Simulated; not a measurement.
Values are calculated unless marked as measured or tabulated.
Correlation energies from several functionals, in hartree. Species: Ne7+ [He] 2s1; Xe3+ [Kr] 4d10 5s2 5p3; Rb+ [Kr]; Fr9+ [Xe] 4f14 5d10; Co16+ [Ne] 3s1. Code: a radial shooting solver on a logarithmic mesh with Libxc functionals. Model: non-relativistic Kohn-Sham, LDA (Slater exchange, Perdew-Wang correlation), spin-polarised, spherical densities, point nucleus. Every spin shell is full or empty, so the densities are truly spherical. Functionals are evaluated on that one density, not self-consistently.

\begin{tabular}{lrrrrr}
functional & Ne7+ & Xe3+ & Rb+ & Fr9+ & Co16+ \\ \hline
PW92 & -0.24116 & -5.0069 & -3.3263 & -8.6348 & -1.1560 \\
VWN5 & -0.24222 & -5.0291 & -3.3412 & -8.6694 & -1.1610 \\
Wigner & -0.11590 & -2.6788 & -1.9185 & -4.2792 & -0.56721 \\
Chachiyo & -0.23757 & -4.9420 & -3.2788 & -8.5502 & -1.1431 \\
PBEsol & -0.075579 & -3.1525 & -2.0446 & -5.6495 & -0.53014 \\
AM05 & -0.21115 & -4.6731 & -3.0759 & -8.1584 & -1.0465 \\
revTPSS & -0.058476 & -2.8172 & -1.8204 & -5.0897 & -0.45167 \\
SCAN & -0.058334 & -2.7845 & -1.7842 & -5.0391 & -0.44590 \\
B95 & -0.086605 & -3.4286 & -2.1571 & -6.3730 & -0.62095 \\
\end{tabular}

Run times: 5 timed runs behind this took 0.05 to 0.19 s of wall time each (median 0.13 s), on one thread (processor not recorded).
